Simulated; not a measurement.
C2H7ClOSi can be A, `OC(Cl)C[SiH3]`, or B, `CO[SiH2]CCl`.

Program: an electronic-structure code. Geometries: PBE0-D4/def2-TZVP. ΔE: electronic, gas phase. CCSD(T)/CBS is the MP2 limit (def2-TZVPP, def2-QZVPP) plus CCSD(T) − MP2 in def2-TZVPP, frozen cores. Functionals use def2-TZVPP. B3LYP here is the variant with VWN-RPA as its local correlation; programs differ in this. Each species was taken in one conformer, which may not be the lowest.

(1) Which isomer does CCSD(T)/CBS put lower? Give the gap. (Estimate.)

(2) Give E(B) − E(A) in kcal/mol with PBE-D4, LDA (SPW92), HF/def2-TZVPP, CCSD(T)/def2-SVP, BLYP-D4, ωB97M-V, B3LYP. (An estimate is asked.)

(3) Does the order hold for the free energy at 298.15 K (harmonic terms from PBE0-D4)? (Best estimate.)

Largest T1 diagnostic: 0.011.

## Answers

(1) The calculation gave: B, by 21.5 kcal/mol.

(2) Computed: PBE-D4 -18.0, LDA (SPW92) -15.4, HF/def2-TZVPP -26.4, CCSD(T)/def2-SVP -15.8, BLYP-D4 -21.5, ωB97M-V -21.1, B3LYP -22.8. None reverses the order clearly.

(3) The program gave: Yes: G(B) − G(A) = -21.2 kcal/mol, for one conformer each.

In def2-TZVPP, CCSD(T) changes the Hartree–Fock value by +5.2 kcal/mol (the triples alone add +1.0 kcal/mol) and MP2 changes it by +5.0 kcal/mol. From BLYP to BHLYP (50 % exact exchange), in def2-TZVPP and without D4, E(B) − E(A) moves by −2.2 kcal/mol.

Wall-clock times of runs on species here (12 atoms): BLYP-D4/def2-TZVPP single point (2 runs), 2 to 2.9 s each; CCSD(T)/def2-SVP single point (2 runs), 5.5 to 7.5 s each; MP2/def2-QZVPP single point (2 runs), 24 to 36 s each; CCSD(T)/def2-TZVPP single point (2 runs), 3.3 to 4.4 min each. They ran on 4 threads of Arm Neoverse V1 or Arm Neoverse V2. The hosts were shared with other jobs. The program was a development build.
